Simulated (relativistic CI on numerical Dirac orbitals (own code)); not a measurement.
## Electric-dipole lines of Lr⁹²⁺

Computed by Dirac-Coulomb-Breit CI, KLI orbitals optimised for each configuration, model QED, unscaled Slater integrals (own radial code, finite nucleus).

Configuration list (outside the closed core [Ne]): 3s, 3p, 3d, 4s, 4p, 4d, 4f, 5s, 5p, 5d, 5f, 5g, 6s, 6p, 6d, 7s, 7p. Levels of other configurations are missing.

| λ vac (Å) | Lower | Upper | A (s⁻¹) | log gf | S velocity/length |
| --- | --- | --- | --- | --- | --- |
| 1.3450 | 3p 2P°_3/2 [3] | 5d 2D_5/2 [17] | 2.69e+14 | -0.36 | 0.99 |
| 1.3834 | 3d 2D_3/2 [4] | 5f 2F°_5/2 [18] | 3.71e+14 | -0.20 | 1.00 |
| 1.4390 | 3d 2D_5/2 [5] | 5f 2F°_7/2 [19] | 3.60e+14 | -0.05 | 1.00 |
| 1.4993 | 3p 2P°_1/2 [2] | 4d 2D_3/2 [9] | 3.24e+14 | -0.36 | 0.99 |
| 1.6210 | 3s 2S_1/2 [1] | 4p 2P°_1/2 [7] | 3.47e+14 | -0.56 | 1.00 |
| 1.9078 | 3p 2P°_3/2 [3] | 4d 2D_5/2 [10] | 5.13e+14 | 0.23 | 0.99 |
| 1.9578 | 3p 2P°_3/2 [3] | 4d 2D_3/2 [9] | 9.53e+13 | -0.66 | 1.00 |
| 1.9781 | 3d 2D_3/2 [4] | 4f 2F°_5/2 [11] | 1.04e+15 | 0.56 | 1.00 |
| 2.0812 | 3d 2D_5/2 [5] | 4f 2F°_7/2 [12] | 1.05e+15 | 0.74 | 1.00 |
| 2.1072 | 3d 2D_5/2 [5] | 4f 2F°_5/2 [11] | 6.86e+13 | -0.56 | 1.00 |
| 2.3288 | 3p 2P°_3/2 [3] | 4s 2S_1/2 [6] | 3.10e+14 | -0.30 | 1.00 |
| 2.7740 | 4p 2P°_3/2 [8] | 6d 2D_5/2 [26] | 6.38e+13 | -0.36 | 0.99 |
| 3.3539 | 4p 2P°_1/2 [7] | 5d 2D_3/2 [16] | 4.64e+13 | -0.50 | 0.99 |
| 3.6887 | 4s 2S_1/2 [6] | 5p 2P°_1/2 [14] | 7.42e+13 | -0.52 | 1.00 |
| 4.1448 | 4p 2P°_3/2 [8] | 5d 2D_5/2 [17] | 1.01e+14 | 0.19 | 1.00 |
| 4.2602 | 4d 2D_3/2 [9] | 5f 2F°_5/2 [18] | 1.82e+14 | 0.47 | 1.00 |
| 4.4564 | 4d 2D_5/2 [10] | 5f 2F°_7/2 [19] | 1.93e+14 | 0.66 | 1.00 |
| 4.5327 | 4f 2F°_5/2 [11] | 5g 2G_7/2 [20] | 3.15e+14 | 0.89 | 1.00 |
| 4.6191 | 4f 2F°_7/2 [12] | 5g 2G_9/2 [21] | 3.18e+14 | 1.01 | 1.00 |
| 4.8019 | 4d 2D_5/2 [10] | 5p 2P°_3/2 [15] | 2.35e+13 | -0.49 | 1.01 |
| 5.1587 | 4p 2P°_3/2 [8] | 5s 2S_1/2 [13] | 9.94e+13 | -0.10 | 1.00 |
| 5.2705 | 4d 2D_3/2 [9] | 5p 2P°_1/2 [14] | 5.31e+13 | -0.35 | 1.01 |
| 5.5912 | 3p 2P°_1/2 [2] | 3d 2D_3/2 [4] | 3.92e+13 | -0.13 | 1.02 |
| 5.6032 | 3s 2S_1/2 [1] | 3p 2P°_3/2 [3] | 5.32e+13 | 0.00 | 1.00 |
| 7.6750 | 5p 2P°_3/2 [15] | 6d 2D_5/2 [26] | 2.87e+13 | 0.18 | 1.00 |
| 8.8586 | 5d 2D_5/2 [17] | 6p 2P°_3/2 [24] | 1.15e+13 | -0.27 | 1.00 |
| 9.6801 | 5p 2P°_3/2 [15] | 6s 2S_1/2 [22] | 3.87e+13 | 0.04 | 1.00 |
| 9.8389 | 5d 2D_3/2 [16] | 6p 2P°_1/2 [23] | 2.44e+13 | -0.15 | 1.00 |
| 13.736 | 4s 2S_1/2 [6] | 4p 2P°_3/2 [8] | 1.26e+13 | 0.15 | 1.01 |
| 13.821 | 4p 2P°_1/2 [7] | 4d 2D_3/2 [9] | 1.11e+13 | 0.10 | 1.01 |
| 14.738 | 6d 2D_5/2 [26] | 7p 2P°_3/2 [29] | 5.88e+12 | -0.12 | 1.01 |
| 16.293 | 6p 2P°_3/2 [24] | 7s 2S_1/2 [27] | 1.74e+13 | 0.14 | 1.00 |
| 16.509 | 6d 2D_3/2 [25] | 7p 2P°_1/2 [28] | 1.19e+13 | -0.01 | 1.02 |
| 18.645 | 3p 2P°_3/2 [3] | 3d 2D_5/2 [5] | 1.37e+12 | -0.37 | 1.07 |
| 27.508 | 5s 2S_1/2 [13] | 5p 2P°_3/2 [15] | 4.02e+12 | 0.26 | 1.01 |
| 27.719 | 5p 2P°_1/2 [14] | 5d 2D_3/2 [16] | 3.77e+12 | 0.24 | 1.00 |
| 45.568 | 4p 2P°_3/2 [8] | 4d 2D_5/2 [10] | 4.03e+11 | -0.12 | 1.00 |
| 48.433 | 6s 2S_1/2 [22] | 6p 2P°_3/2 [24] | 1.58e+12 | 0.35 | 1.01 |
| 48.804 | 6p 2P°_1/2 [23] | 6d 2D_3/2 [25] | 1.52e+12 | 0.34 | 1.00 |
| 57.395 | 4d 2D_3/2 [9] | 4f 2F°_5/2 [11] | 1.22e+11 | -0.44 | 0.97 |
| 78.022 | 7s 2S_1/2 [27] | 7p 2P°_3/2 [29] | 7.12e+11 | 0.41 | 1.02 |
| 90.357 | 5p 2P°_3/2 [15] | 5d 2D_5/2 [17] | 1.42e+11 | 0.02 | 1.00 |
| 112.12 | 5d 2D_3/2 [16] | 5f 2F°_5/2 [18] | 5.84e+10 | -0.18 | 0.98 |
| 157.70 | 6p 2P°_3/2 [24] | 6d 2D_5/2 [26] | 5.91e+10 | 0.12 | 1.00 |
| 197.00 | 5d 2D_5/2 [17] | 5f 2F°_7/2 [19] | 1.16e+10 | -0.27 | 0.99 |

Terms are leading LS components. Brackets give the number of a level in order of energy, since labels repeat. The list gives strong lines, with weight on those to low levels. Levels whose partners in the same complex of configurations lie outside the list can be far off, and so can their lines. Rates are taken at the computed energies, electric ones in the length gauge. A velocity-to-length ratio far from 1 marks an uncertain rate.

At this charge energies of transitions that change n are usually good to better than 1 %, and those within a shell (Δn = 0) to a few per cent.

Problem. From the table, what is the radiative lifetime of 5d 2D_5/2?

Solution. The listed rates from this level add up to about 3.70e+14 s⁻¹, 98 % of its decay; with all channels τ = 2.64e-15 s.

Time and hardware: the run behind this took 1.3 s of wall time on one thread (processor not recorded).
